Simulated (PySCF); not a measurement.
# Level dependence for SMILES [CH3][Cd][CH3], C₂H₆Cd

Geometry:
```
atom   x (Å)   y (Å)   z (Å)
 Cd1   0.023   0.018   0.000
  C2  -0.002  -0.014   2.213
  H3  -0.438   0.902   2.613
  H4   1.005  -0.110   2.618
  H5  -0.593  -0.855   2.579
  C6   0.005   0.017  -2.212
  H7  -1.018   0.016  -2.590
  H8   0.508  -0.867  -2.605
  H9   0.510   0.895  -2.614
```

Two-component X2C with spin–orbit coupling, PySCF, GFN2-xTB geometry. At PBE/x2c-SVPall-2c (x2c-SVPall-2c with free s on Cd), spin–orbit X2C, in dichloromethane: σ(Cd, atom 1), ppm = 3930; σ(C2), ppm = 184.3; Vzz(Cd, atom 1), au = -4.823.

How do these values move with PBE/x2c-SVPall-2c (x2c-SVPall-2c with free s on Cd), spin–orbit X2C, in water; PBE/x2c-SVPall-2c (x2c-SVPall-2c with free s on Cd), spin–orbit X2C?

Results:


```json
{"level": "PBE/x2c-SVPall-2c (x2c-SVPall-2c with free s on Cd), spin–orbit X2C, in water", "σ(Cd, atom 1), ppm": "3948", "σ(C2), ppm": "185.3", "Vzz(Cd, atom 1), au": "-4.787", "basis functions": "140"}
{"level": "PBE/x2c-SVPall-2c (x2c-SVPall-2c with free s on Cd), spin–orbit X2C", "σ(Cd, atom 1), ppm": "3830", "σ(C2), ppm": "178.8", "Vzz(Cd, atom 1), au": "-5.014", "basis functions": "140"}
```

σ(Cd, atom 1), ppm: from 3830 (PBE/x2c-SVPall-2c (x2c-SVPall-2c with free s on Cd), spin–orbit X2C) to 3948 (PBE/x2c-SVPall-2c (x2c-SVPall-2c with free s on Cd), spin–orbit X2C, in water). σ(C2), ppm: from 178.8 (PBE/x2c-SVPall-2c (x2c-SVPall-2c with free s on Cd), spin–orbit X2C) to 185.3 (PBE/x2c-SVPall-2c (x2c-SVPall-2c with free s on Cd), spin–orbit X2C, in water). Vzz(Cd, atom 1), au: from -5.014 (PBE/x2c-SVPall-2c (x2c-SVPall-2c with free s on Cd), spin–orbit X2C) to -4.787 (PBE/x2c-SVPall-2c (x2c-SVPall-2c with free s on Cd), spin–orbit X2C, in water).

Run times: 3 timed runs behind this (inputs of 9 atoms) took 16 s of wall time each, on one thread of Intel Xeon 6975P-C. The hosts were shared with other jobs.
